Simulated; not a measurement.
Species: Hs12+. Configuration: [Rn] 5f10.

Calculated with a radial shooting solver on a logarithmic mesh with Libxc functionals: scalar-relativistic Kohn-Sham, PBEsol, spin-polarised, spherical densities, finite nucleus; open shells are filled with parallel spins first (spin-orbit coupling, left out, can overturn this in heavy ions); Fermi nuclear charge, rms radius 5.97 fm (estimated from 0.836 A^(1/3) + 0.57 fm).

Energy parts (Ry):
part                        energy
total                  -84945.6497
kinetic                109109.1472
electron-nucleus      -221882.1274
Hartree                 29063.3572
exchange-correlation    -1236.0267

Orbitals (lengths in bohr, moments of r in powers of bohr):
| orbital | occ. | eigenvalue (Ry) | <r> |
|---|---|---|---|
| 1s down | 1 | -12810.27 | 0.01051 |
| 1s up | 1 | -12810.27 | 0.01051 |
| 2s up | 1 | -2574.665 | 0.04410 |
| 2s down | 1 | -2574.661 | 0.04410 |
| 2p up | 3 | -1988.027 | 0.04359 |
| 2p down | 3 | -1988.022 | 0.04359 |
| 3s up | 1 | -694.7405 | 0.1147 |
| 3s down | 1 | -694.6652 | 0.1147 |
| 3p up | 3 | -537.2991 | 0.1232 |
| 3p down | 3 | -537.2162 | 0.1232 |
| 3d up | 5 | -433.9729 | 0.1133 |
| 3d down | 5 | -433.9052 | 0.1133 |
| 4s up | 1 | -205.6080 | 0.2449 |
| 4s down | 1 | -205.5570 | 0.2449 |
| 4p up | 3 | -154.5314 | 0.2719 |
| 4p down | 3 | -154.4876 | 0.2719 |
| 4d up | 5 | -115.1739 | 0.2806 |
| 4d down | 5 | -115.1243 | 0.2806 |
| 4f up | 7 | -77.55137 | 0.2675 |
| 4f down | 7 | -77.47679 | 0.2675 |
| 5s up | 1 | -63.03287 | 0.4857 |
| 5s down | 1 | -62.82749 | 0.4852 |
| 5p up | 3 | -46.08708 | 0.5557 |
| 5p down | 3 | -45.83961 | 0.5553 |
| 5d up | 5 | -31.83685 | 0.6251 |
| 5d down | 5 | -31.57493 | 0.6250 |
| 6s up | 1 | -22.18988 | 0.9611 |
| 6s down | 1 | -22.00971 | 0.9646 |
| 5f up | 7 | -18.50481 | 0.7369 |
| 5f down | 3 | -18.25381 | 0.7392 |
| 6p up | 3 | -17.08403 | 1.131 |
| 6p down | 3 | -16.96068 | 1.137 |

The highest occupied level is 6p down at -230.76 eV. For comparison, the ionisation energy in NIST's Atomic Spectra Database is 258 eV (theoretical). In exact Kohn-Sham theory the highest level is minus the ionisation energy, but local and semilocal functionals leave it too shallow, through self-interaction and a potential that decays too fast; potentials with the right tail come closer. Summed over all electrons, <r^2> = 26.89 bohr^2, which gives a Langevin (diamagnetic) susceptibility term of -21.3 x 10^-6 cm^3/mol.

The calculation behind this took 0.33 s (wall time) on one thread (processor not recorded).
